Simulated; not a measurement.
The cerium ion Ce+, configuration [Xe] 4f1 5d2.

All-electron calculation, Dirac Kohn-Sham, PBEsol, spin-unpolarised, spherical densities, finite nucleus; open shells are shared between the two j in proportion to 2j + 1; Fermi nuclear charge, rms radius 4.8771 fm. Program: a radial shooting solver on a logarithmic mesh with Libxc functionals.

Energy parts (hartree):
total: -8861.1706
kinetic: 9505.1131
electron-nucleus: -21578.2141
Hartree: 3418.5366
exchange-correlation: -206.6062

Orbitals (lengths in bohr, moments of r in powers of bohr; r(max) is where P^2 peaks):
orbital      occ.  eigenvalue (hartree)   r(max)
1s1/2           2             -1477.941  0.01574
2s1/2           2             -236.6740  0.08925
2p1/2           2             -223.5018  0.06799
2p3/2           4             -207.1013  0.07325
3s1/2           2             -51.06663   0.2550
3p1/2           2             -45.48347   0.2416
3p3/2           4             -42.26121   0.2531
3d3/2           4             -32.48567   0.2033
3d5/2           6             -31.79344   0.2065
4s1/2           2             -10.43780   0.5935
4p1/2           2              -8.36412   0.6027
4p3/2           4              -7.67017   0.6272
4d3/2           4              -4.26355   0.6480
4d5/2           6              -4.14198   0.6561
4f5/2    0.428571              -0.34690   0.7065
4f7/2    0.571429              -0.33476   0.7113
5s1/2           2              -1.63203    1.373
5p1/2           2              -1.06923    1.503
5p3/2           4              -0.96919    1.571
5d3/2         0.8              -0.26883    2.163
5d5/2         1.2              -0.26115    2.202
6s1/2           0              -0.27760    3.588
6p1/2           0              -0.17951    4.420
6p3/2           0              -0.16995    4.632

The highest occupied level is 5d5/2 at -7.106 eV. The configuration is held as typed, so some empty levels lie below it. The density falls to 0.001 e/bohr^3 at r = 4.37 bohr. For comparison, the ionisation energy in NIST's Atomic Spectra Database is 10.96 eV (semi-empirical). In exact Kohn-Sham theory the highest level is minus the ionisation energy, but local and semilocal functionals leave it too shallow, through self-interaction and a potential that decays too fast; potentials with the right tail come closer. The electron density at the nucleus is 3.824e+05 e/bohr^3. Summed over all electrons, <r^2> = 59.22 bohr^2, which gives a Langevin (diamagnetic) susceptibility term of -46.9 x 10^-6 cm^3/mol.

Beside tabulated values, note that spin-unpolarised runs miss the spin-polarisation part of the exchange energy of open shells.

Timing: the run behind this needed 0.18 s of wall time on one thread (processor not recorded).
